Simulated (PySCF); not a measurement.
Ground-state electric properties of a mixed set of molecules.

All values: PBE0/def2-SVPD (PySCF) at GFN2-xTB geometries, gas phase, one conformer each. Core orbitals are frozen in the response; Δα² is half the sum of the squared differences of the principal polarisabilities.

Task: Rank by HOMO energy, lowest first.
A. `C[C@@H]1C(=O)CC(=O)[C@H]1F`
B. `CC(C)[C@H]([SiH3])C=O`
C. `C[SiH2][Si@H](S)C#N`

Result: C (-7.76 eV), A (-7.62 eV), B (-7.33 eV).

Task: Rank by polarisability anisotropy Δα, lowest first.
A. `[CH3:1][SiH2:2][Si@H:3]([SH:4])[C:5]#[N:6]` with C1–Si2–Si3–S4 60°, Si2–Si3–S4–H -165°
B. `[CH3:1][CH:2]([CH3:3])[C@H:4]([SiH3:5])[CH:6]=[O:7]` with C1–C2–C4–Si5 -178°, C2–C4–C6–O7 -149°
C. `[N:1]#[C:2][SiH2:3][CH2:4][S:5][SiH3:6]` with C2–Si3–C4–S5 180°, Si3–C4–S5–Si6 180°

Result: A (2.45 Å³), B (2.89 Å³), C (7.58 Å³).

All values together:

```tsv
SMILES	formula	μ (D)	HOMO (eV)	LUMO (eV)	α (Å³)	Δα (Å³)	electrons	α per electron (Å³)
C[SiH2][Si@H](S)C#N	C2H7NSSi2	3.28	-7.76	-1.26	15.37	2.45	70	0.220
CC(C)[C@H]([SiH3])C=O	C5H12OSi	3.24	-7.33	-0.95	13.43	2.89	64	0.210
N#C[SiH2]CS[SiH3]	C2H7NSSi2	3.26	-7.29	-0.87	15.27	7.58	70	0.218
C[C@@H]1C(=O)CC(=O)[C@H]1F	C6H7FO2	1.59	-7.62	-1.87	10.73	2.56	68	0.158
```

Conformers: `[CH3:1][SiH2:2][Si@H:3]([SH:4])[C:5]#[N:6]` with C1–Si2–Si3–S4 60°, Si2–Si3–S4–H -165°; `[CH3:1][CH:2]([CH3:3])[C@H:4]([SiH3:5])[CH:6]=[O:7]` with C1–C2–C4–Si5 -178°, C2–C4–C6–O7 -149°; `[N:1]#[C:2][SiH2:3][CH2:4][S:5][SiH3:6]` with C2–Si3–C4–S5 180°, Si3–C4–S5–Si6 180°; `[CH3:1][C@@H:2]1[C:3](=[O:4])[CH2:5][C:6](=[O:7])[C@H:8]1[F:9]` with C1–C2–C3–O4 67°, C2–C3–C5–C6 11°, C3–C5–C6–O7 150°, C5–C6–C8–F9 -84°.

Run times: 4 timed runs behind this (TDDFT PBE0/def2-SVPD; inputs of 13 to 19 atoms) took 36 to 89 s of wall time each, on one thread of Arm Neoverse V2 or Intel Xeon at 2.5 GHz. The hosts were shared with other jobs, which can slow a run.
